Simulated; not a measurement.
Calculated with an electronic-structure code (gas phase, PBE0-D4/def2-TZVP geometries, no zero-point term in ΔE). CBS: MP2 limit from def2 TZ/QZ plus the TZ coupled-cluster correction, frozen cores. This one scheme is used for every species. Functionals use def2-TZVPP. For Ge outer-core shells are correlated without core-valence functions, which leaves a few kJ/mol of doubt a bond. Scalar relativity is left out up to krypton. Each species was taken in one conformer, which may not be the lowest.

Consider the formal exchange of groups at the Si–S bond: `S[SiH2][GeH3]` + `CCl` → `ClC[SiH2][GeH3]` + H₂S.

`S[SiH2][GeH3]`:

Z-matrix (Å, degrees):
```
Si
Ge 1 2.378
S 1 2.143 2 110.9
H 1 1.485 2 111.1 3 115.5
H 1 1.488 2 110.3 3 -123.9
H 2 1.539 1 111.4 3 176.3
H 2 1.539 1 109.3 3 56.7
H 2 1.536 1 110.3 3 -62.5
H 3 1.344 1 94.8 2 -55.2
```

`CCl`:

Cartesian coordinates in Å:
```
C -0.010 -0.133 0.060
Cl 0.112 1.479 -0.670
H 0.993 -0.501 0.260
H -0.522 -0.792 -0.637
H -0.574 -0.053 0.987
```

`ClC[SiH2][GeH3]`:

Cartesian coordinates in Å:
```
Cl 1.707 -1.236 -1.365
C 0.370 -0.098 -1.691
Si -0.877 -0.160 -0.273
Ge 0.201 0.320 1.792
H 0.806 0.895 -1.804
H -0.081 -0.386 -2.641
H -1.938 0.850 -0.550
H -1.500 -1.509 -0.242
H 1.089 1.567 1.637
H 1.074 -0.852 2.258
H -0.849 0.611 2.878
```

H₂S:

```xyz
3

S     0.608   -0.028    0.116
H    -0.347    0.877    0.376
H    -0.260   -0.849   -0.492
```

Problem. Is it downhill or uphill in electronic energy at CCSD(T)/CBS, and by how much? (Best estimate.)

Solution. Computed: Uphill: ΔE = +63.9 kJ/mol.

Problem. What do these levels give: PBE-D4, r2SCAN-D4, PBE0-D4, ωB97X-V, ωB97M-V, PBE, PBE0, HF/def2-TZVPP, SCS-MP2/def2-TZVPP, CCSD/def2-TZVPP, HF/CBS(def2), MP2/CBS(def2)? (Best estimate.)

Solution. The calculation gave: PBE-D4 66.5, r2SCAN-D4 68.2, PBE0-D4 67.7, ωB97X-V 64.1, ωB97M-V 62.9, PBE 69.2, PBE0 70.2, HF/def2-TZVPP 72.2, SCS-MP2/def2-TZVPP 64.1, CCSD/def2-TZVPP 62.0, HF/CBS(def2) 72.3, MP2/CBS(def2) 66.9 kJ/mol.

Largest T1 diagnostic among the species: 0.012.

The D4 term adds −4.3 kJ/mol with B3LYP and −2.5 kJ/mol with PBE0; it sums over pairs of atoms, weighted by their polarisabilities, and B3LYP, whose exchange is more repulsive, gets the larger term. In def2-TZVPP, CCSD(T) changes the Hartree–Fock value by −10.8 kJ/mol (the triples alone add −0.7 kJ/mol) and MP2 changes it by −7.8 kJ/mol.

B3LYP here is the variant with VWN-RPA as its local correlation; programs differ in this.

Wall times of runs on species here (3 to 11 atoms): PBE-D4/def2-TZVPP single point (4 runs), 0.2 to 6 s each on 2 to 4 threads; r2SCAN-D4/def2-TZVPP single point (4 runs), 0.45 to 13 s each on 2 to 4 threads; B97M-V/def2-TZVPP single point (3 runs), 0.55 to 22 s each on 2 threads; wB97M-V/def2-TZVPP single point (4 runs), 0.7 to 31 s each on 2 to 4 threads; PBE0-D4/def2-TZVP vibrational analysis (3 runs), 2.9 s to 4.4 min each on 2 threads; CCSD(T)/def2-TZVPP single point (4 runs), 0.3 s to 3.8 min each on 2 to 4 threads. They ran on Arm Neoverse N1 or Arm Neoverse V1 (where recorded). Some hosts were shared with other jobs. The program was a development build.
